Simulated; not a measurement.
Reactions of `C=[N][AlH][SiH2]Br`.

Computed with an electronic-structure code on PBE0-D4/def2-TZVP structures; ΔE is electronic, products minus reactants. CBS: MP2 limit from def2 TZ/QZ plus the TZ coupled-cluster correction, frozen cores. This one scheme is used for every species, atoms too. Functionals use def2-TZVPP. Open shells (•) are unrestricted, without spin–orbit coupling. Spin–orbit coupling would lower the free atoms: a little for Al, C, Si; clearly for Br. Bonds to Br are less sure, by a few kJ/mol each and by 10 to 20 or more in all where they break to atoms, as the def2 sets lack core-valence functions. Scalar relativity is left out up to krypton. Each species was taken in one conformer, which may not be the lowest. Close contacts that the SMILES don't draw, and that count in the energies: Br···Al 2.67 Å in `[CH3][AlH][SiH2]Br`.

| reaction | PBE-D4 (kJ/mol) |
| --- | --- |
| `C=[N][AlH][SiH2]Br` + H₂ → `C=[N][AlH2]` + `[SiH3]Br` | 8 |
| `C=[N][AlH][SiH2]Br` → `C=[N][AlH2]` + `[SiH]Br` | 207 |
| `C=[N][AlH][SiH2]Br` + H₂ → `C=[N][AlH][SiH3]` + HBr | 72 |
| `C=[N][AlH][SiH2]Br` + NH₃ → `C=[N][AlH][NH2]` + `[SiH3]Br` | -52 |
| `C=[N][AlH][SiH2]Br` + `C=N` → `C=N[SiH2]Br` + `C=[N][AlH2]` | -13 |
| `C=[N][AlH][SiH2]Br` + silanol → `[SiH3]O[SiH2]Br` + `C=[N][AlH2]` | -83 |
| `C=[N][AlH][SiH2]Br` + ethane → `C=[N][AlH][CH2]C` + `[SiH3]Br` | 39 |
| `C=[N][AlH][SiH2]Br` → Al• + Br• + C• + 5 H• + N• + Si• | 3287 |
| `C=[N][AlH][SiH2]Br` + `BO` → `BO[SiH2]Br` + `C=[N][AlH2]` | -52 |
| `C=[N][AlH][SiH2]Br` + CH₄ → `[CH3][AlH][SiH2]Br` + `C=N` | 81 |

**Question.** Give the CCSD(T)/CBS values in the same order. (Estimate.)

**Answer.** The calculation gave: -8, 202, 75, -75, -29, -109, 27, 3243, -79, 84 kJ/mol.

Largest T1 diagnostic: 0.018, for Al•.

Wall times of runs on species here (2 to 13 atoms): PBE0-D4/def2-TZVPP single point (19 runs), 0.05 to 6 s each on 2 to 4 threads; PBE0-D4/def2-TZVP vibrational analysis (18 runs), 0.15 s to 3.6 min each on 2 to 4 threads, plus one NVIDIA H100 GPU for one of the runs. They ran on various AMD EPYC, Arm Neoverse and Intel Xeon processors (where recorded). Some hosts and some GPUs were shared, and the program was a development build.
